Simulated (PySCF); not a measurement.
# Spin-rotation constants: `C=C1C=NC(C)(C)C1`, C7H11N

Molfile (atoms numbered from 1):
```
C7H11N
     RDKit          3D

 19 19  0  0  0  0  0  0  0  0999 V2000
    2.8972   -0.2289   -0.2458 C   0  0  0  0  0  0  0  0  0  0  0  0
    1.5708   -0.2644   -0.2735 C   0  0  0  0  0  0  0  0  0  0  0  0
    0.7407   -1.1016   -1.1355 C   0  0  0  0  0  0  0  0  0  0  0  0
   -0.5085   -0.9634   -0.9865 N   0  0  0  0  0  0  0  0  0  0  0  0
   -0.7887    0.0270    0.0402 C   0  0  0  0  0  0  0  0  0  0  0  0
   -1.5977   -0.6519    1.1471 C   0  0  0  0  0  0  0  0  0  0  0  0
   -1.6077    1.1525   -0.5944 C   0  0  0  0  0  0  0  0  0  0  0  0
    0.5929    0.5271    0.5496 C   0  0  0  0  0  0  0  0  0  0  0  0
    3.4358    0.4206    0.4237 H   0  0  0  0  0  0  0  0  0  0  0  0
    3.4890   -0.8507   -0.8961 H   0  0  0  0  0  0  0  0  0  0  0  0
    1.1415   -1.7968   -1.8563 H   0  0  0  0  0  0  0  0  0  0  0  0
   -1.8650    0.0711    1.9141 H   0  0  0  0  0  0  0  0  0  0  0  0
   -2.5047   -1.0789    0.7281 H   0  0  0  0  0  0  0  0  0  0  0  0
   -1.0173   -1.4539    1.5988 H   0  0  0  0  0  0  0  0  0  0  0  0
   -1.8572    1.9027    0.1523 H   0  0  0  0  0  0  0  0  0  0  0  0
   -1.0423    1.6224   -1.3968 H   0  0  0  0  0  0  0  0  0  0  0  0
   -2.5254    0.7475   -1.0122 H   0  0  0  0  0  0  0  0  0  0  0  0
    0.7157    1.5982    0.3862 H   0  0  0  0  0  0  0  0  0  0  0  0
    0.7212    0.3306    1.6144 H   0  0  0  0  0  0  0  0  0  0  0  0
  1  2  2  0
  2  3  1  0
  3  4  2  0
  4  5  1  0
  5  6  1  0
  5  7  1  0
  5  8  1  0
  8  2  1  0
  1  9  1  0
  1 10  1  0
  3 11  1  0
  6 12  1  0
  6 13  1  0
  6 14  1  0
  7 15  1  0
  7 16  1  0
  7 17  1  0
  8 18  1  0
  8 19  1  0
M  END
```

Method used: PySCF 2.14.0, GIAO B3LYP/pcSseg-1 magnetisability, rotational g tensor and spin-rotation constants, non-relativistic, gas phase. Geometry: GFN2-xTB.

Give the nuclear spin-rotation constants along the inertial axes (H = +C I·J) beside the isotropic shieldings.

Rotational constants 3.9371, 1.5644, 1.4808 GHz. A star marks the isotopologue with that one atom substituted, in its own axes.
```tsv
atom	isotope	Caa (kHz)	Cbb (kHz)	Ccc (kHz)	mean (kHz)	σ (ppm)
N4	14N	1.184	0.444	0.092	0.574	-163.5
H9	1H	-0.328	0.110	-0.170	-0.129	26.4
H10	1H	-0.018	-0.005	-0.176	-0.066	26.3
H11	1H	-0.141	0.088	-0.167	-0.074	24.4
H12	1H	-0.333	0.002	-0.170	-0.167	30.6
H13	1H	-0.105	-0.077	-0.164	-0.115	30.1
H14	1H	-0.272	-0.191	-0.016	-0.160	30.9
H15	1H	-0.341	0.005	-0.170	-0.169	30.6
H16	1H	-0.274	-0.191	-0.016	-0.160	30.9
H17	1H	-0.094	-0.081	-0.165	-0.113	30.1
H18	1H	-0.459	-0.069	-0.032	-0.186	29.5
H19	1H	-0.459	-0.069	-0.031	-0.186	29.5
C1	13C*	1.226	0.687	0.196	0.703	66.9
C2	13C*	1.524	0.798	0.311	0.877	19.8
C3	13C*	1.461	0.820	0.349	0.877	13.8
C5	13C*	0.979	0.289	0.427	0.565	104.0
C6	13C*	0.681	0.292	0.231	0.401	148.6
C8	13C*	0.649	0.327	0.301	0.426	135.9
```
For the geometry as given, no vibrational averaging.

How do the rotational constants and the g tensor change when H9, H10, H11, H12, H13, H14, H15, H16, H17, H18, H19 are replaced by deuterium?

Constants 3.1241, 1.2918, 1.2378 GHz; g -0.0379, -0.0148, -0.0010, against -0.0475, -0.0180, -0.0012 before.

Timing: the PySCF run behind this (19 atoms in its input) took 30 s of wall time on one thread of AMD EPYC 7B13, with a peak memory of 0.96 GiB. The host was shared, so the time is rough.
